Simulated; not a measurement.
The gradient vanishes at this geometry of [ScH4]− (point group C4v).

```xyz
5

Sc     0.0000     0.0000     0.2467
H      1.9009     0.0000    -0.0617
H      0.0000     1.9009    -0.0617
H     -1.9009     0.0000    -0.0617
H      0.0000    -1.9009    -0.0617
```
Charge -1, spin multiplicity 1.

Q: A frequency calculation with PBE-D3(BJ)/def2-TZVPD, restricted follows. What does it show?

A: First-order saddle, 581i cm⁻¹. Modes (cm⁻¹): 581i, 211, 211, 292, 683, 1202 (the lowest ones). The lowest imaginary mode moves mainly H2, H3, H4, H5. Stepping along it and relaxing lowers the energy by 29.0 kcal/mol: the bonds are kept, in a shape that is tetrahedral (that point against this one: sorted bond angles differing by up to 52°), and the point group is then Td (minimum). The finite-difference Hessian keeps the D3 coordination weights fixed.
